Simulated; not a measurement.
Results of a calculation; reference values are marked as such.
All-electron atom: Ac+ in [Rn] 7s2 6d(up 0, down 0).

Level of theory: scalar-relativistic Kohn-Sham, BLYP, spin-polarised, spherical densities, finite nucleus; Fermi nuclear charge, rms radius 5.6697 fm (a radial shooting solver on a logarithmic mesh with Libxc functionals).

Energy parts (eV):
part                       energy
total                  -699128.30
kinetic                 810703.56
electron-nucleus      -1759247.71
Hartree                 261541.10
exchange-correlation    -12125.24

Orbitals (lengths in bohr, moments of r in powers of bohr; <r^-3> diverges for s and p1/2):
| orbital | occ. | eigenvalue (eV) | <r^-3> |
|---|---|---|---|
| 1s | 2 | -107005.6 | - |
| 2s | 2 | -19762.46 | - |
| 2p | 6 | -16607.80 | 41310 |
| 3s | 2 | -4933.403 | - |
| 3p | 6 | -4049.443 | 9891 |
| 3d | 10 | -3240.464 | 1131 |
| 4s | 2 | -1230.630 | - |
| 4p | 6 | -941.3540 | 2551 |
| 4d | 10 | -636.0834 | 263.8 |
| 4f | 14 | -307.6282 | 57.69 |
| 5s | 2 | -269.3395 | - |
| 5p | 6 | -181.9678 | 572.0 |
| 5d | 10 | -86.9672 | 46.57 |
| 6s | 2 | -47.3927 | - |
| 6p | 6 | -26.7890 | 90.46 |
| 7s | 2 | -9.1432 | - |
| 6d | 0 | -8.0549 | 3.706 |

The highest occupied level is 7s at -9.143 eV. The density falls to 0.001 e/bohr^3 at r = 5.14 bohr. The electron density at the nucleus is 5.312e+06 e/bohr^3 (large components only).

Run time: the run behind this took 0.34 s of wall time on one thread (processor not recorded).
